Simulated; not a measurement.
Task: Sg0.2+, 105.8 electrons, occupied as [Rn] 5f14 6d4 7s(up 1, down 0.8) (fractional occupations, a model configuration). All-electron calculation, scalar-relativistic Kohn-Sham, r2SCAN, spin-polarised, spherical densities, finite nucleus; open shells are filled with parallel spins first (spin-orbit coupling, left out, can overturn this in heavy ions); meta-GGA in the generalised Kohn-Sham scheme; Fermi nuclear charge, rms radius 5.97 fm (estimated from 0.836 A^(1/3) + 0.57 fm). Program: a radial shooting solver on a logarithmic mesh with Libxc functionals. Some entries of the table are withheld. Estimate them.

orbital  occ.  eigenvalue (hartree)  r(max) (bohr)
1s down     1             -6095.660       0.006074
1s up       1             -6095.659       0.006074
2s up       1             -1209.848        0.03812
2s down     1             -1209.843        0.03812
2p up       3             -942.8806        0.03432
2p down     3             -942.8768        0.03432
3s up       1             -319.6356         0.1093
3s down     1             -319.6355         0.1093
3p up       3             -247.5773         0.1160
3p down     3             -247.5770         0.1160
3d up       5             -198.4097        0.09582
3d down     5             -198.4076        0.09582
4s up       1             -88.55193         0.2424
4s down     1             -88.54941         0.2424
4p up       3             -65.12150         0.2664
4p down     3             -65.11975         0.2664
4d up       5             -46.29584         0.2690
4d down     5             -46.29331         0.2690
4f up       7             -28.04561         0.2286
4f down     7             -28.04305         0.2286
5s up       1             -21.53895         0.4887
5s down     1             -21.53081         0.4887
5p up       3             -13.93958         0.5521
5p down     3             -13.93341         0.5522
5d up       5              -7.27691         0.6103
5d down     5              -7.27225         0.6104
6s up       1              -3.43959          1.002
6s down     1              -3.40986         0.9994
6p up       3              -1.59685          1.224
6p down     3              -1.51996          1.213
5f up       7              -1.15843         0.7022
5f down     7              -1.14281         0.7017
7s up       1              -0.33922            (1)
7s down   0.8              -0.24665            (2)
6d up       4                   (3)            (4)
6d down     0                   (5)            (6)

Result: 
(1) 7s up r(max) (bohr): 2.491
(2) 7s down r(max) (bohr): 2.641
(3) 6d up eigenvalue (hartree): -0.22409
(4) 6d up r(max) (bohr): 1.736
(5) 6d down eigenvalue (hartree): -0.11132
(6) 6d down r(max) (bohr): 1.712

Time and hardware: the calculation behind this took 0.37 s of wall time on one thread of Intel Xeon Platinum 8375C. The host was shared, so the time is rough.
